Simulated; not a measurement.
One start relaxed at several levels (unnamed code in def2-TZVP; PBE unrestricted, r2SCAN unrestricted, B3LYP (VWN5) unrestricted, PBE0 unrestricted): [TiCl2(OH)]+, multiplicity 1.

```xyz
5

Ti    -0.5041     0.4061     0.3549
Cl    -1.9133    -1.0620    -0.3713
Cl    -0.3906     1.7277    -1.2671
O      1.0041    -0.3248     0.5679
H      1.8039    -0.7471     0.7157
```
Charge +1, spin multiplicity 1.

Bonds are judged by distance (1.2 times the sum of covalent radii, 1.32 for bridging hydrogen, 1.5 where pieces are held stiffly; atoms across a flat four-ring of two O, N, S or halogen bridges, and doubly bridged s-block atoms, are not joined).

```
level         first stationary point  lowering from it (kcal/mol)                                final structure  point group  Cl–Ti bonds (Å)  O–Ti bonds (Å)  O–H bonds (Å)  lowest mode (cm⁻¹)  rough cost (core-s, shared machine)
------------  ----------------------  ---------------------------  ---------------------------------------------  -----------  ---------------  --------------  -------------  ------------------  -----------------------------------
PBE                          minimum                          0.0  same bonds, pyramidal, angles summing to 333°           Cs            2.135           1.722          0.977                 118                                  200
r2SCAN                       minimum                          0.0  same bonds, pyramidal, angles summing to 333°           Cs            2.126           1.712          0.970                 121                                  400
B3LYP (VWN5)                 minimum                          0.0  same bonds, pyramidal, angles summing to 339°           Cs            2.132           1.714          0.970                 109                                  400
PBE0                         minimum                          0.0                                              …           Cs                …               …              …                   …                                  400
```

Problem. Estimate the withheld PBE0 entries.

Solution. 
- PBE0, final structure: same bonds, pyramidal, angles summing to 337°
- PBE0, Cl–Ti bonds (Å): 2.115
- PBE0, O–Ti bonds (Å): 1.700
- PBE0, O–H bonds (Å): 0.967
- PBE0, lowest mode (cm⁻¹): 112

No other multiplicity that converged ends lower. At the end point <S²> = 0.00.
